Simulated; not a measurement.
Results of a calculation; reference values are marked as such.
Species: Lv. Configuration: [Rn] 5f14 6d10 7s2 7p4 (a chosen configuration; the ground configuration is not known). Code: a radial shooting solver on a logarithmic mesh with Libxc functionals. Model: Dirac Kohn-Sham, exchange-only PBE, spin-unpolarised, spherical densities, finite nucleus; open shells fill j = l - 1/2 first; Fermi nuclear charge, rms radius 6.12 fm (estimated from 0.836 A^(1/3) + 0.57 fm).

X-ray form factor f0, the Fourier transform of the density (f0(0) = 116):

sin(theta)/lambda (1/angstrom)  f0 (electrons)
0.05                                   114.283
0.1                                    110.063
0.15                                   104.770
0.2                                     99.217
0.25                                    93.782
0.3                                     88.645
0.4                                     79.482
0.5                                     71.728
0.6                                     65.134
0.8                                     54.587
1                                       46.699
1.25                                    39.518
1.5                                     34.270
2                                       26.497

The calculation behind this took 0.31 s of wall time on one thread (processor not recorded).
